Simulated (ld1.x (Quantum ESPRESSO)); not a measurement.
Which change was made? (Ti, TM semilocal)

```json
{"Element": "Ti", "Generator": "ld1.x (Quantum ESPRESSO) 7.5", "Type": "norm-conserving Troullier–Martins (semilocal form)", "Functional": "PBE", "Relativity": "scalar-relativistic", "Frozen core": "[Ne]", "Valence charge": "12", "Reference configuration": "3s2 3p6 3d2.5 4s1.5 4p0", "Partial waves": "3p (bound): rc 1.30 bohr; 3d (bound): rc 2.25 bohr; 3s (bound): rc 1.70 bohr", "Local potential": "the s channel", "Core correction": "none"}
```

Occupied shells without a wave of their own: 4s. They enter only through the test configuration that unscreens the potential.

Cutoffs, loose and tight: the cutoffs (Ry, on a coarse ladder) from which the occupation-weighted sum of valence levels, in a spherical-Bessel basis at the reference potential, stays within 10 and 1 mRy of its value at 400 Ry. They do not see the model core or the augmentation charge, which bear on the density cutoff. Test errors are all-electron minus pseudo excitation energies from the reference, over the configurations 3s2 3p6 3d2 4s2 4p0; 3s2 3p6 3d2 4s1 4p0; 3s2 3p6 3d2 4s0 4p0; 3s2 3p6 3d3 4s0 4p0; 3s2 3p5 3d2 4s2 4p0; 3s1 3p6 3d2 4s2 4p0; 3s2 3p6 3d2 4s1 4p1; variants that change the core or the reference have their own tests. The largest error is taken over the tests solved by every variant that gives reliable tests at all, those not shown here included: 3s1 3p6 3d2 4s2 4p0; 3s2 3p5 3d2 4s2 4p0; 3s2 3p6 3d2 4s0 4p0; 3s2 3p6 3d2 4s1 4p0; 3s2 3p6 3d2 4s1 4p1; 3s2 3p6 3d2 4s2 4p0.

The base gives: outcome: generated, misses its reference levels by 0.66 eV; cutoff, loose: 50 Ry; cutoff, tight: 80 Ry; bound ghosts: none; largest test error (meV): -2029.

Task: After one change the result is: outcome: failed: the pseudo-atom did not reach self-consistency. Which change was it?
A. reference 3s2 3p6 3d2 4s2 4p0
B. wave 3s (bound): rc 1.70 bohr becomes 3s (bound): rc 2.40 bohr
C. wave 3d (bound): rc 2.25 bohr becomes 3d (bound): rc 1.58 bohr

Result: C. The others give: reference 3s2 3p6 3d2 4s2 4p0 → outcome: generated, misses its reference levels by 0.76 eV; cutoff, loose: 50 Ry; cutoff, tight: 80 Ry; bound ghosts: none; largest test error (meV): -4104 | wave 3s (bound): rc 1.70 bohr becomes 3s (bound): rc 2.40 bohr → outcome: failed: run_pseudo: Errors in PS-KS equation.

Cost: 4 timed runs behind this (2 unconverged or failed) lasted 0.44 to 1.9 s of wall time each, on one thread (processor not recorded).
